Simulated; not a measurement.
Values are calculated unless marked as measured or tabulated.
Species: Be I. Configuration: [He] 2s2. Code: a radial shooting solver on a logarithmic mesh with Libxc functionals. Model: scalar-relativistic Kohn-Sham, PBEsol, spin-polarised, spherical densities, finite nucleus; Fermi nuclear charge, rms radius 2.519 fm.

X-ray form factor f0, the Fourier transform of the density (f0(0) = 4):

sin(theta)/lambda (1/angstrom),f0 (electrons)
0.05,3.713
0.1,3.080
0.15,2.475
0.2,2.063
0.25,1.824
0.3,1.685
0.4,1.512
0.5,1.352
0.6,1.184
0.8,0.867
1,0.615
1.25,0.398
1.5,0.261
2,0.120

Run time: the run behind this took 0.06 s of wall time on one thread (processor not recorded).
